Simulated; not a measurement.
The structure below was handed to an optimiser as a first guess. C4H4B2 (intended: SMILES b1cbccc1), flat 2D drawing taken as the geometry.

```xyz
10

B     -1.0121    -1.3009     0.0000
C     -1.7635     0.0006     0.0000
B     -1.0121     1.3021     0.0000
C      0.4907     1.3021     0.0000
C      1.2422     0.0006     0.0000
C      0.4907    -1.3009     0.0000
H     -2.8352     0.0006     0.0000
H      1.0277     2.2321     0.0000
H      2.3406     0.0006     0.0000
H      1.0310    -2.2367     0.0000
```
Charge 0, spin multiplicity 1.

Problem. Where does a relaxation with PBE0-D3(BJ)/def2-TZVP, restricted take it?

Solution. After 8 energy evaluations the energy has fallen by 58.6 kcal/mol and the intended bonds are there. The end point (C2v): minimum.

Final geometry:
```xyz
10

B     -0.8921    -1.0163     0.0000
C     -1.9103     0.0000     0.0000
B     -0.8921     1.0163     0.0000
C      0.5278     1.2653     0.0000
C      1.1518     0.0000     0.0000
C      0.5278    -1.2653     0.0000
H     -2.9867     0.0000     0.0000
H      1.1160     2.1677     0.0000
H      2.2417     0.0001     0.0000
H      1.1161    -2.1676     0.0000
```

Bonds are judged by distance (1.2 times the sum of covalent radii, 1.32 for bridging hydrogen, 1.5 where pieces are held stiffly; atoms across a flat four-ring of two O, N, S or halogen bridges, and doubly bridged s-block atoms, are not joined).
